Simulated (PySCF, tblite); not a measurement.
A database entry of computed molecular properties. Lists by class give the value and the number of equivalent atoms.

```json
{
 "formula": "CH11ClN2Si4",
 "smiles": "[SiH3]N1C[SiH2]N([SiH2]Cl)[SiH2]1",
 "charge": 0,
 "multiplicity": 1,
 "geometry_level": "GFN2-xTB",
 "electronic_structure_code": "PySCF",
 "results": {
  "GFN2-xTB geometry": {
   "rotational_constants_GHz": [2.405, 0.435, 0.376]
  },
  "PBE0/pcSseg-1 ground state and GIAO shieldings, non-relativistic": {
   "dipole_D": 1.44,
   "homo_eV": -7.05,
   "lumo_eV": -0.15,
   "shift_vs_computed_TMS_C_by_class_ppm": [
    [31.9, 1]
   ],
   "shift_vs_computed_TMS_H_by_class_ppm": [
    [5.63, 2],
    [5.29, 2],
    [5.24, 2],
    [4.69, 3],
    [2.75, 2]
   ],
   "shielding_other_nuclei_by_class_ppm": [
    ["N", 238.9, 1],
    ["N", 269.3, 1],
    ["Si", 367.1, 1],
    ["Si", 368.7, 1],
    ["Si", 370.6, 1],
    ["Si", 403.1, 1],
    ["Cl", 963.7, 1]
   ]
  },
  "GFN2-xTB harmonic vibrations, gas phase": {
   "strongest_ir_bands_cm-1_km_per_mol_modes": [
    [700.7, 725.8, 1],
    [808.3, 529.2, 1],
    [950.4, 516.5, 1],
    [1043.6, 890.1, 1],
    [2207.3, 462.9, 1],
    [2254.6, 670.3, 1]
   ],
   "zpe_kcal_per_mol": 71.9
  }
 }
}
```

The rotational constants make it an asymmetric top with κ = (2B − A − C)/(A − C) = -0.94, nearer the prolate limit (−1). In atomic units the dipole is 0.57 e·bohr (1 au = 2.5417 D).

One conformer stands for the species.

Wall-clock with 19 atoms in the input: PBE0/pcSseg-1 NMR shielding in PySCF, 65 s, on one thread of Arm Neoverse V1. Time covers all that its run computed. The hosts were shared with other jobs, which can slow a run.
